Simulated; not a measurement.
Species: the cerium ion Ce2+. Configuration: [Kr] 4d10 4f2 5s2 5p4 6p2 (not the ground configuration). Calculated with a radial shooting solver on a logarithmic mesh with Libxc functionals: scalar-relativistic Kohn-Sham, exchange-only PBE, spin-unpolarised, spherical densities, point nucleus.

Normalised radial functions P(r) = r R(r), r in bohr:

```
   r/bohr * 4d, o 5s, + 5p (the largest magnitude, 1.27, reaches the edge; | marks zero, & curves that meet)
 0.001593                             &o
 0.001855                             &o
 0.002159                             &o
 0.002513                             & o
  0.00295                             & o
 0.003434                             & o
 0.003998                             & o
 0.004654                             & o
 0.005418                             &  o
 0.006307                             &  o
 0.007342                             &  o
 0.008548                             *+ o
 0.009951                             *+ o
  0.01158                             *+ o
  0.01349                             *+ o
   0.0157                             * +o
  0.01828                             * +o
  0.02128                             * &
  0.02477                             |& +
  0.02884                             o* +
  0.03384                            o|*  +
   0.0394                           o | * +
  0.04586                          o  |  *+
  0.05339                         o   |   *+
  0.06216                        o    |   +*
  0.07236                        o    |   +  *
  0.08424                        o    |  +     *
  0.09807                          o  |+         *
   0.1142                            &|            *
   0.1329                          +  | o           *
   0.1547                        +    |    o         *
   0.1801                       +     |      o       *
   0.2097                      +      |       o    *
   0.2441                        +    |     o  *
   0.2842                          +  |  o*
   0.3309                         * o |+
   0.3883                 *    o      |    +
    0.452          *        o         |        +
   0.5262     *            o          |         +
   0.6126  *                  o       |        +
   0.7131  *                       o  |    +
   0.8302     *                      +|    o
   0.9665         *           +       |           o
    1.125               &             |                 o
     1.31           +       *         |                    o
    1.525          +            *     |                   o
    1.775           +              *  |                o
    2.067              +             *|           o
    2.406                  +         *|       o
    2.801                      +      *    o
    3.261                         +   * o
    3.796                           + *o
    4.455                            +&
    5.186                             &
    6.037                             &
    7.028                             &
    8.182                             &
    9.525                             &
    11.09                             &
    12.91                             &
```

4d: eigenvalue -127.13 eV, 1 radial node at r = 0.308 bohr, <r> = 0.749 bohr, 90 % of the charge inside 1.13 bohr. 5s: eigenvalue -59.192 eV, 4 radial nodes at r = 0.0302, 0.120, 0.316, 0.755 bohr, <r> = 1.51 bohr, 90 % of the charge inside 2.15 bohr. 5p: eigenvalue -41.491 eV, 3 radial nodes at r = 0.107, 0.318, 0.809 bohr, <r> = 1.72 bohr, 90 % of the charge inside 2.48 bohr.

Time and hardware: the calculation behind this took 0.13 s on one thread (processor not recorded).
